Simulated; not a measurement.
Species: Te. Configuration: [Kr] 4d10 5s2 5p3.5 5d0.5 (fractional occupations, a model configuration). Calculated with a radial shooting solver on a logarithmic mesh with Libxc functionals: Dirac Kohn-Sham, BLYP, spin-unpolarised, spherical densities, point nucleus; open shells are shared between the two j in proportion to 2j + 1.

Radial electron density D(r) = 4 pi r^2 rho(r):

| r (bohr) | D(r) (e/bohr) |
|---|---|
| 0.00136 | 3.119 |
| 0.001609 | 4.147 |
| 0.001903 | 5.488 |
| 0.002269 | 7.315 |
| 0.002685 | 9.559 |
| 0.003176 | 12.39 |
| 0.003787 | 16.11 |
| 0.00448 | 20.45 |
| 0.005299 | 25.63 |
| 0.006268 | 31.62 |
| 0.007475 | 38.65 |
| 0.008842 | 45.80 |
| 0.01046 | 52.94 |
| 0.01247 | 59.72 |
| 0.01475 | 64.79 |
| 0.01745 | 67.76 |
| 0.02081 | 68.19 |
| 0.02462 | 66.20 |
| 0.02912 | 62.84 |
| 0.03473 | 59.81 |
| 0.04108 | 59.57 |
| 0.0486 | 63.45 |
| 0.05795 | 71.62 |
| 0.06855 | 80.57 |
| 0.08109 | 86.26 |
| 0.09669 | 84.84 |
| 0.1144 | 76.53 |
| 0.1353 | 66.35 |
| 0.1613 | 61.04 |
| 0.1909 | 64.22 |
| 0.2258 | 70.76 |
| 0.2671 | 71.43 |
| 0.3185 | 60.04 |
| 0.3767 | 42.13 |
| 0.4457 | 27.66 |
| 0.5314 | 22.92 |
| 0.6286 | 25.23 |
| 0.7436 | 26.61 |
| 0.8867 | 22.83 |
| 1.049 | 16.12 |
| 1.241 | 10.03 |
| 1.48 | 6.160 |
| 1.75 | 4.395 |
| 2.07 | 3.404 |
| 2.469 | 2.481 |
| 2.921 | 1.611 |
| 3.455 | 0.8950 |
| 4.12 | 0.4082 |
| 4.873 | 0.1695 |
| 5.765 | 0.07100 |
| 6.874 | 0.03948 |
| 8.132 | 0.03370 |
| 9.619 | 0.03365 |
| 11.38 | 0.03283 |
| 13.57 | 0.02864 |
| 16.05 | 0.02165 |
| 18.99 | 0.01365 |
| 22.64 | 0.006688 |
| 26.78 | 0.002620 |
| 31.68 | 0.0007687 |
| 37.78 | 0.0001489 |

D(r) has 5 maxima, at r = 0.0195, 0.0858, 0.249, 0.720, 9.85 bohr, and minima at 0.0382, 0.164, 0.527, 8.67 bohr, inside which lie 2.03, 11.21, 28.94, 51.66 electrons.

The run behind this took 0.19 s of wall time on one thread of Arm Neoverse V2. The host was shared with other jobs, which can slow a run.
